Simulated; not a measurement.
Mean bond length (Å) of eight compounds of closed-shell metals: PBE-D3(BJ) beside B3LYP-D3(BJ), computed with an electronic-structure code for isolated molecules in the bases named; differences from unrounded values. The eight are the first of their class met in an unordered collection, after screening for sound electronic states; none was chosen by its value. Each level has its own optimised geometry.

```json
[
 {"molecule": "Al(F)(Br)(Et) (C2H5AlBrF), SMILES C[CH2][Al]([F])[Br]", "basis": "def2-SVP", "B3LYP-D3(BJ)": "1.436", "PBE-D3(BJ)": "1.443", "difference": "0.007"},
 {"molecule": "Al(Cl)(OH)2(OH2) (AlClH4O3), SMILES O.[Cl][Al]([OH])[OH] (of its parts, which are bonded in the computed structure), neutral, multiplicity 1", "basis": "def2-SVP", "B3LYP-D3(BJ)": "1.426", "PBE-D3(BJ)": "1.437", "difference": "0.011"},
 {"molecule": "Al(H)2(Cl)(MeCN) (C2H5AlClN), SMILES CC#N.[AlH2][Cl] (of its parts, which are bonded in the computed structure), neutral, multiplicity 1", "basis": "def2-SVP", "B3LYP-D3(BJ)": "1.475", "PBE-D3(BJ)": "1.482", "difference": "0.007"},
 {"molecule": "Al(F)(H)(iPr) (C3H8AlF), SMILES [CH](C)(C)[AlH][F]", "basis": "def2-SVP", "B3LYP-D3(BJ)": "1.336", "PBE-D3(BJ)": "1.344", "difference": "0.008"},
 {"molecule": "Ga(Br)(OH)(NH2) (BrGaH3NO), SMILES [NH2][Ga]([OH])[Br]", "basis": "def2-SVP", "B3LYP-D3(BJ)": "1.480", "PBE-D3(BJ)": "1.490", "difference": "0.010"},
 {"molecule": "Al(H)(Cl)2(MeCN) (C2H4AlCl2N), SMILES CC#N.[Cl][AlH][Cl] (of its parts, which are bonded in the computed structure), neutral, multiplicity 1", "basis": "def2-SVP", "B3LYP-D3(BJ)": "1.530", "PBE-D3(BJ)": "1.537", "difference": "0.007"},
 {"molecule": "Al(All)(H)2 (C3H7Al), SMILES C([CH2][AlH2])=C", "basis": "def2-SVP", "B3LYP-D3(BJ)": "1.432", "PBE-D3(BJ)": "1.444", "difference": "0.012"},
 {"molecule": "Al(OH)3(NH3) (AlH6NO3), SMILES N.[OH][Al]([OH])[OH] (of its parts, which are bonded in the computed structure), neutral, multiplicity 1", "basis": "def2-SVP", "B3LYP-D3(BJ)": "1.317", "PBE-D3(BJ)": "1.326", "difference": "0.010"}
]
```

PBE-D3(BJ) lies below B3LYP-D3(BJ) in 0 and above it in 8 of the eight; the mean signed difference is 0.009 and the largest 0.012 Å.
